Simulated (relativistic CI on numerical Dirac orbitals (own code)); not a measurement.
Computed by Dirac-Coulomb-Breit CI, orbitals from a KLI potential per configuration, model QED, unscaled Slater integrals (own radial code, finite nucleus).

Configurations in the expansion (outside the closed core [Ar] 3d10): 4s²4p², 4s²4p4d, 4s4p³, 4s²4d², 4s²4p4f, 4p⁴, 4s4p²4d, 4s²4f², 4s4p²4f, 4p²4d², 4s²4d4f, 4s4p4d², 4p³4d, 4p²4f², 4s4p4d4f, 4p³4f, 4s4p4f², 4s²4d5s, 4s²4p5s, 4p²4d4f, 4s²4f5s, 4s²4p5p, 4s4p4d5s, 4p³5s, 4s²4p5d, 4s4p²5s, 4s4p4f5s, 4s²4p5f, 4s²4p5g, 4p²4d5s, 4s4p²5p, 4s²5s², 4p²4f5s, 4s4p²5d, 4s²4p6s, 4s4p²5f. Levels of other configurations are missing.

At this charge energies of transitions that change n are usually good to better than 1 %, and those within a shell (Δn = 0) to a few per cent.

Outline of the computed level scheme of Hs LXXVII. Lowest level of each configuration: 4s²4p² ³P0 at 0.00 eV; 4s4p³ ³P°2 at 961.04 eV; 4s²4p4d ³F°2 at 1041.02 eV; 4s4p²4d ³D1 at 1242.53 eV; 4s²4p4f ³G3 at 1495.33 eV; 4s4p²4f ³F°2 at 1697.43 eV; 4p⁴ ³P2 at 1952.45 eV.

Some strong electric-dipole decays among the lowest 45 levels: 4s²4p4d ³D°1 → 4s²4p² ³P0 (4.2e+13 s⁻¹); 4s²4p4d ³P°0 → 4s²4p² ³P1 (3.0e+13 s⁻¹); 4s²4p4d ³P°1 → 4s²4p² ³P1 (2.8e+13 s⁻¹); 4s²4p4d ³F°3 → 4s²4p² ¹D2 (2.4e+13 s⁻¹); 4s²4p4d ³D°2 → 4s²4p² ¹D2 (2.3e+13 s⁻¹); 4s4p³ ¹D°2 → 4s²4p² ¹D2 (2.1e+13 s⁻¹); 4s4p³ ³S°1 → 4s²4p² ¹D2 (2.0e+13 s⁻¹); 4p⁴ ¹S0 → 4s4p³ ¹P°1 (1.6e+13 s⁻¹).

LS names give the leading component of a level, which can be under half, so a name can repeat, a term be missing and a line seem to break the LS rules.

Time and hardware: the run behind this needed 4.7 s of wall time on one thread (processor not recorded).
